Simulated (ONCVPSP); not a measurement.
**Building the ONCV potential for Bk (LDA (Perdew-Zunger), fully relativistic).**

| Quantity | Value |
| --- | --- |
| Element | Bk (Z = 97) |
| Generator | ONCVPSP 4.0.1 |
| Type | optimised norm-conserving Vanderbilt (ONCV) |
| Functional | LDA (Perdew-Zunger) |
| Relativity | fully relativistic |
| Frozen core | [Xe] 4f14 5d10 |
| Valence charge | 19 |
| Reference configuration | 5f9 6s2 6p6 6d1 7s1 |
| Partial waves | 6s+7s: rc 2.05 bohr, ncon 4, nbas 7, qcut 6 1/bohr, 3 projectors, debl 2.8 Ha; 6p: rc 1.90 bohr, ncon 4, nbas 8, qcut 3.5 1/bohr, 1 projector; 6d: rc 3.70 bohr, ncon 4, nbas 9, qcut 3.8 1/bohr, 2 projectors, debl 0.7 Ha; 5f: rc 1.20 bohr, ncon 5, nbas 10, qcut 13.3 1/bohr, 2 projectors, debl 0.9 Ha |
| Local potential | polynomial inside 1.20 bohr (lpopt 3, dvloc0 -1 Ha) |
| Core correction | none |

Open shells are filled in proportion to 2j + 1.

Calculated quality:

```
Cutoffs needed      : 72 Ha and 81 Ha (the cutoffs (Ha) at which the residual kinetic energy of the hardest occupied pseudo-wave falls to 1 and 0.1 mHa per electron)
Ghost test          : ghosts flagged at negative energy: p3/2 at -22.3 eV, d5/2 at -8.5 eV; GHOST(+) flagged for p1/2 at 9.2 eV, s at 15.3 eV, d3/2 at 42.9 eV; a true bound ghost makes a file unfit for plane-wave use
Configuration tests : 4 of 4 tests not solved or not reliable
```

Generation and tests took about 8 s on one core of a shared server CPU.
